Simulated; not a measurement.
Consider the ligand exchange at the Si–O bond: `CO[SiH](Cl)Cl` + H₂S → `S[SiH](Cl)Cl` + CH₃OH.

Calculated with an electronic-structure code (gas phase, PBE0-D4/def2-TZVP geometries, no zero-point term in ΔE). CCSD(T)/CBS is the MP2 limit (def2-TZVPP, def2-QZVPP) plus CCSD(T) − MP2 in def2-TZVPP, frozen cores. This one scheme is used for every species. Functionals use def2-TZVPP. HSE06 is defined as in plane-wave codes. Each species was taken in one conformer, which may not be the lowest.

`CO[SiH](Cl)Cl`:

Cartesian coordinates in Å:
```
C 0.598 0.626 -1.105
O -0.407 -0.263 -0.655
Si -0.704 -0.687 0.873
Cl 0.937 -1.570 1.713
Cl -1.165 0.951 2.006
H 1.591 0.267 -0.821
H 0.534 0.675 -2.191
H 0.446 1.627 -0.692
H -1.831 -1.626 0.871
```

H₂S:

```xyz
3

S     0.148    0.599   -0.060
H     0.645   -0.412    0.667
H    -0.793   -0.186   -0.607
```

`S[SiH](Cl)Cl`:

Cartesian coordinates in Å:
```
S 1.561 -0.726 0.080
Si -0.253 0.357 0.049
Cl 0.266 2.298 -0.277
Cl -1.502 -0.291 -1.431
H 0.935 -1.903 0.266
H -1.007 0.265 1.312
```

CH₃OH:

```xyz
6

C     0.297    0.031   -0.193
O    -1.086    0.058    0.071
H     0.428    0.301   -1.242
H     0.733   -0.965   -0.042
H     0.854    0.754    0.416
H    -1.226   -0.180    0.990
```

CCSD(T)/CBS gives +0.60 eV.

(1) Another level gave +0.58 eV. Which?
A. r2SCAN-D4/def2-TZVPP
B. revPBE/def2-TZVPP
C. HSE06/def2-TZVPP
D. SCS-MP2/def2-TZVPP

(2) What do rigid-rotor, harmonic-oscillator terms from PBE0-D4/def2-TZVP frequencies (298.15 K, 1 bar) make of the CCSD(T)/CBS value? (Best estimate.)

Largest T1 diagnostic among the species: 0.010.

Results:

(1) A. r2SCAN-D4 0.58, HSE06 0.48, revPBE 0.42, SCS-MP2/def2-TZVPP 0.65 eV.

(2) The calculation gave: ΔZPE = +0.08 eV, ΔH = +0.66 eV, ΔS = 8 J/(mol·K), ΔG = +0.63 eV.

From PBE to PBE0 (25 % exact exchange), in def2-TZVPP and without D4, ΔE moves by +0.03 eV. In def2-TZVPP, CCSD(T) changes the Hartree–Fock value by −0.11 eV (the triples alone add −0.02 eV) and MP2 changes it by −0.14 eV. At CCSD(T), def2-SVP lies +0.06 eV from the extrapolated value and def2-TZVPP +0.04 eV.

CCSD(T)/CBS has its own doubt, a few kJ/mol and more with outer-core shells, so smaller differences from it don't rank the levels.

Wall times of runs on species here (3 to 9 atoms): CCSD(T)/def2-SVP single point (4 runs), 0.15 to 3.5 s each on 2 to 4 threads; PBE0-D4/def2-TZVPP single point (4 runs), 0.25 to 3.3 s each on 2 to 4 threads; PBE0-D4/def2-TZVP relaxation (4 runs), 0.6 to 27 s each on 2 to 4 threads; MP2/def2-QZVPP single point (2 runs), 12 to 18 s each on 2 to 4 threads; CCSD(T)/def2-QZVPP single point (2 runs), 8 to 87 s each on 2 threads; PBE0-D4/def2-TZVP vibrational analysis (4 runs), 2.9 s to 2.3 min each on 2 to 4 threads. The processor was Arm Neoverse V1 (where recorded). Some hosts were shared with other jobs. The program was a development build.
